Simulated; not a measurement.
Start from `C[SiH2][SiH](C)F` and change one atom or group to get `C[SiH](F)F`.

PBE0-D4/def2-TZVP geometries, multiplicity 1. Each molecule was computed in one conformer, which needn't be the lowest.

```tsv
property	`C[SiH2][SiH](C)F`
HOMO energy (ωB97M-V/def2-TZVPP) / eV	-9.80
LUMO energy (PBE0/def2-TZVPP) / eV	-0.11
HOMO energy (PBE/def2-TZVPP) / eV	-6.56
HOMO–LUMO gap (ωB97M-V/def2-TZVPP) / eV	11.36
LUMO energy (PBE/def2-TZVPP) / eV	-0.96
size of the dipole moment (B3LYP/def2-TZVPP) / D	1.15
```

Problem. Give the same properties after the change, and the shifts. (Estimate.)

Solution. The program gave:
| property | `C[SiH](F)F` | shift |
| --- | --- | --- |
| HOMO energy (ωB97M-V/def2-TZVPP) / eV | -11.64 | -1.84 |
| LUMO energy (PBE0/def2-TZVPP) / eV | 1.05 | 1.16 |
| HOMO energy (PBE/def2-TZVPP) / eV | -7.91 | -1.35 |
| HOMO–LUMO gap (ωB97M-V/def2-TZVPP) / eV | 14.18 | 2.82 |
| LUMO energy (PBE/def2-TZVPP) / eV | 0.14 | 1.10 |
| size of the dipole moment (B3LYP/def2-TZVPP) / D | 2.12 | 0.97 |

With PBE0 the HOMO falls by 1.63 eV and the LUMO rises by 1.16 eV, so the gap widens by about 2.79 eV. PBE moves the HOMO by -1.35 eV and ωB97M-V by -1.84 eV. The zero-point energy changes by -133.6 kJ/mol with -18 modes. Dipoles are sizes alone; their direction can turn.

B3LYP here is the variant with VWN-RPA as its local correlation; programs differ in this.

Positive LUMOs are unbound, so they and the gaps depend on the basis.

Wall-clock times of runs on species here (8 to 14 atoms): PBE0-D4/def2-TZVPP single point (2 runs), 1.9 to 3.9 s each; B97M-V/def2-TZVPP single point (2 runs), 4.7 to 9 s each; wB97M-V/def2-TZVPP single point (2 runs), 6.5 to 10 s each; PBE0-D4/def2-TZVP relaxation (2 runs), 13 to 25 s each; PBE0-D4/def2-TZVP vibrational analysis (2 runs), 1.8 to 2.1 min each. They ran on 2 to 4 threads of AMD EPYC 7R13 or AMD EPYC 9R45. The hosts were shared, and the program was a development build.
